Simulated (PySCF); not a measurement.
# Orbital picture of BiAt

PBE0 at R = 2.895 Å; PySCF, scalar-relativistic core potentials, basis sets Bi def2-SVP with ECP60, At def2-SVP with ECP60. State: singlet, one real π or δ orbital doubly filled, a mixture of terms (⟨Lz²⟩ = 2.0), a second solution, started from another occupation. Only the outer orbitals are listed, counted within each symmetry, core potentials removing the inner ones.

```csv
orbital,occ.,ε (eV),on Bi (%),main shells (%)
7σ,2,-20.96,5,95 At s
8σ,2,-16.10,92,92 Bi s
9σ,2,-8.51,34,"66 At p, 30 Bi p"
5π,2,-7.62,12,"88 At p, 11 Bi p"
5π,2,-7.44,11,"89 At p, 11 Bi p"
6π,2,-4.94,89,"88 Bi p, 11 At p"
6π,0,-4.05,88,"88 Bi p, 11 At p"
10σ,0,-2.14,71,"69 Bi p, 28 At p"
11σ,0,5.26,84,"77 Bi s, 15 At s"
```

Problem. Which are the highest filled and the lowest empty level, where do they sit, and how wide is the gap?

Solution. Highest filled 6π at -4.94 eV (in %: 88 Bi p, 11 At p); lowest empty 6π at -4.05 eV (in %: 88 Bi p, 11 At p); the gap at PBE0 is 0.89 eV. Both belong to one degenerate shell, split only by its one-sided filling, so this is no excitation gap.

```
bond order (Mayer)                               : 1.29
⟨S²⟩                                             : 0.000
charge on Bi (Mulliken, basis-dependent)         : 0.16
charge on Bi (Löwdin, basis-dependent)           : 0.06
dipole moment (positive dipole means Bi(−)At(+)) : -1.56 D
```

These are scalar-relativistic numbers at best; spin–orbit coupling would shift them, the dissociation energy most.
